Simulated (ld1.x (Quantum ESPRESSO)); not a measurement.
Scattering properties, TM potential for Ac

Ac (Z = 89), norm-conserving Troullier–Martins (Kleinman–Bylander form), made with ld1.x (Quantum ESPRESSO) 7.5 (PBE, fully relativistic). Core [Xe] 4f14 5d10 6s2, reference 5f0 6p6 6d1 7s1.5 7p0 (charge +0.5). Waves: 7s (bound): rc 3.35 bohr; 6p (bound): rc 3.15 bohr; 6d (bound): rc 3.30 bohr; 5f (bound, empty): rc 1.50 bohr. Local part: the f channel. Core correction: Bessel-smoothed model core inside 1.35 bohr.

Open shells are filled in proportion to 2j + 1 (rel_dist='average').

The phase is arctan(r·u′/u) with u = r·R(r), unwrapped; energies in Ry, scanned from -4 to 5 Ry. A pole is an energy at which the radial function vanishes at the test radius. The pseudo phase is shifted by a multiple of π to meet the all-electron one at the reference energy, and phase errors are pseudo minus all-electron; the curves can meet again beyond the range given. Levels narrower than the energy grid can be missing from the lists of poles.

```
channel  radius (bohr)  reference energy (Ry)  poles, all-electron  poles, pseudo  unbroken range about the reference energy with phases within 0.05 rad  phase error 1 Ry above the reference energy (rad)
      s           3.64                  -0.46          -3.15, 1.07     0.70, 3.06                                                            -3.0 to 0.5                                             -0.052
   p1/2           3.64                  -2.05          -1.99, 1.87    -1.99, 1.74                                                             below -0.1                                             -0.001
   p3/2           3.64                  -1.55          -1.43, 2.44    -1.43, 2.13                                                              below 0.1                                             -0.005
   d3/2           3.64                  -0.37           0.18, 4.14     0.18, 4.12                                                            -1.5 to 1.7                                             +0.003
   d5/2           3.64                  -0.34           0.27, 4.29     0.27, 4.19                                                             above -1.9                                             +0.001
   f5/2           3.64                  -0.21          -0.10, 2.56    -0.07, 2.59                                       not even at the reference energy                                             +0.041
   f7/2           3.64                  -0.17          -0.06, 2.60    -0.07, 2.59                                       not even at the reference energy                                             -0.029
```

A Bessel basis up to 400 Ry misses an occupied level by 0.03 Ry, so cutoffs were not judged. Note: ghost states, extra bound levels that the all-electron valence spectrum of the same l lacks: p3/2 at -96.9 eV, p1/2 at -69.7 eV (other channels not judged).

Phases in the f7/2 channel:

```csv
E (Ry),all-electron,pseudo
-4.00,1.435,1.435
-3.76,1.431,1.431
-3.52,1.426,1.426
-3.28,1.421,1.421
-3.04,1.416,1.416
-2.80,1.409,1.409
-2.56,1.402,1.402
-2.32,1.394,1.394
-2.08,1.384,1.384
-1.84,1.373,1.373
-1.60,1.359,1.359
-1.36,1.341,1.341
-1.12,1.318,1.317
-0.88,1.283,1.283
-0.64,1.222,1.221
-0.40,1.049,1.036
-0.16,-1.128,-1.248
0.08,-1.732,-1.748
0.32,-1.878,-1.889
0.56,-2.033,-2.046
0.80,-2.325,-2.351
1.04,-3.061,-3.114
1.28,-3.962,-3.989
1.52,-4.339,-4.349
1.76,-4.502,-4.506
2.00,-4.591,-4.594
2.24,-4.650,-4.652
2.48,-4.694,-4.695
2.72,-4.730,-4.732
2.96,-4.764,-4.765
3.20,-4.799,-4.800
3.44,-4.838,-4.839
3.68,-4.888,-4.889
3.92,-4.963,-4.963
4.16,-5.097,-5.095
4.40,-5.426,-5.415
4.64,-6.415,-6.377
4.88,-7.255,-7.237
```

Time and hardware: the calculation behind this needed 3.6 s of wall time on one thread (processor not recorded).
